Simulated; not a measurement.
The gradient vanishes at this geometry of SnO2.

```xyz
3

Sn     0.0000     0.0000     0.0000
O      0.0000     0.0000     1.8248
O      0.0000     0.0000    -1.8248
```
Charge 0, spin multiplicity 1.

### Question
Minimum or saddle, according to PBE/def2-TZVP with def2 ECPs, restricted?

### Answer
Minimum. Vibrational wavenumbers (cm⁻¹): 151, 151, 753, 867.
